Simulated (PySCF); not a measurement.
## GaAt⁺: frontier orbitals

r²SCAN0 at R = 3.168 Å; basis Ga def2-SVP, At def2-SVP with ECP60; scalar-relativistic core potentials; PySCF 2.14. State: ²Π (doublet), unpaired electrons π ↑. Only the outer orbitals are listed, counted within each symmetry, core potentials removing the inner ones.

| spin | orbital | occ. | ε (eV) | on Ga (%) | main shells (%) |
| --- | --- | --- | --- | --- | --- |
| α | 10σ | 1 | -27.45 | 1 | 99 At s |
| α | 11σ | 1 | -16.38 | 83 | 82 Ga s, 16 At p |
| α | 6π | 1 | -14.33 | 1 | 99 At p |
| α | 12σ | 1 | -13.10 | 26 | 74 At p, 17 Ga s, 8 Ga p |
| α | 6π | 1 | -13.04 | 1 | 98 At p |
| α | 7π | 0 | -7.16 | 98 | 98 Ga p |
| α | 7π | 0 | -7.09 | 98 | 98 Ga p |
| α | 13σ | 0 | -6.27 | 89 | 89 Ga p, 9 At p |
| β | 10σ | 1 | -26.24 | 1 | 99 At s |
| β | 11σ | 1 | -16.34 | 86 | 85 Ga s, 13 At p |
| β | 12σ | 1 | -12.77 | 26 | 74 At p, 14 Ga s, 11 Ga p |
| β | 6π | 1 | -12.63 | 2 | 98 At p |
| β | 6π | 0 | -10.22 | 4 | 96 At p |
| β | 7π | 0 | -7.09 | 98 | 98 Ga p |
| β | 7π | 0 | -7.08 | 96 | 96 Ga p |

Question: Which are the highest filled and the lowest empty level, where do they sit, and how wide is the gap?

Answer: Highest filled β 6π at -12.63 eV (in %: 98 At p); lowest empty β 6π at -10.22 eV (in %: 96 At p); the gap at r²SCAN0 is 2.41 eV. Both belong to one degenerate shell, split only by its one-sided filling, so this is no excitation gap.

| Quantity | Value |
| --- | --- |
| bond order (Mayer) | 0.48 |
| ⟨S²⟩ | 0.754 |
| charge on Ga (Mulliken, basis-dependent) | 0.74 |
| charge on Ga (Löwdin, basis-dependent) | 0.61 |
| dipole moment (positive dipole points towards At; it is taken about the centre of mass and depends on that origin) | -6.46 D |

These are scalar-relativistic numbers at best; spin–orbit coupling would shift them, the dissociation energy most. The state is the lowest determinant that a PBE0 search found; another state may lie lower at other levels.
